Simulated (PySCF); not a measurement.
Ground-state electric properties of a mixed set of molecules.

All values: CAM-B3LYP/def2-SVPD (PySCF) at PBE0-D3(BJ)/def2-SVP geometries, gas phase, one conformer each. Core orbitals are frozen in the response; Δα² is half the sum of the squared differences of the principal polarisabilities. The calculation is non-relativistic, for germanium too.

Question: Rank by HOMO energy, lowest first.
A. `C=COC(C)C`
B. `Cl[Si](Cl)(Cl)c1ccccc1`
C. `C1CCCCO1`
D. `C[C](=O)[GeH3]`

Answer: B (-9.07 eV), C (-8.66 eV), D (-8.34 eV), A (-7.95 eV).

Question: Rank by polarisability anisotropy Δα, highest first.
A. `[CH2:1]1[CH2:2][CH2:3][O:4][CH2:5][CH2:6]1` with C6–C1–C2–C3 51°, C1–C2–C3–O4 -56°, C2–C3–O4–C5 60°, C3–O4–C5–C6 -60°
B. `C[C](=O)[GeH3]`
C. `Cl[Si](Cl)(Cl)c1ccccc1`

Answer: C (7.55 Å³), B (2.76 Å³), A (1.27 Å³).

Question: Rank by vertical ionisation energy (ΔSCF), lowest first.
A. `C[C]([GeH3])=O`
B. `Cl[Si](Cl)(Cl)c1ccccc1`
C. `CC(C)OC=C`
D. `C1CCOCC1`

Answer: C (8.82 eV), A (9.19 eV), D (9.50 eV), B (9.68 eV).

All values together:

```tsv
SMILES	formula	μ (D)	HOMO (eV)	LUMO (eV)	α (Å³)	Δα (Å³)	electrons	α per electron (Å³)	ΔSCF removal energy (eV)
Cl[Si](Cl)(Cl)c1ccccc1	C6H5Cl3Si	2.90	-9.07	-0.31	19.31	7.55	106	0.182	9.68
C1CCOCC1	C5H10O	1.55	-8.66	1.40	9.27	1.27	48	0.193	9.50
C[C](=O)[GeH3]	C2H6GeO	2.66	-8.34	0.04	9.12	2.76	58	0.157	9.19
C=COC(C)C	C5H10O	1.10	-7.95	1.37	9.97	2.93	48	0.208	8.82
```

Conformers: `[CH2:1]1[CH2:2][CH2:3][O:4][CH2:5][CH2:6]1` with C6–C1–C2–C3 51°, C1–C2–C3–O4 -56°, C2–C3–O4–C5 60°, C3–O4–C5–C6 -60°; `[CH2:1]=[CH:2][O:3][CH:4]([CH3:5])[CH3:6]` with C1–C2–O3–C4 1°, C2–O3–C4–C5 -158°.

Timing: 4 timed runs behind this (TDDFT CAM-B3LYP/def2-SVPD; inputs of 10 to 16 atoms) took 33 s to 8.7 min of wall time each, on one thread (processor not recorded).
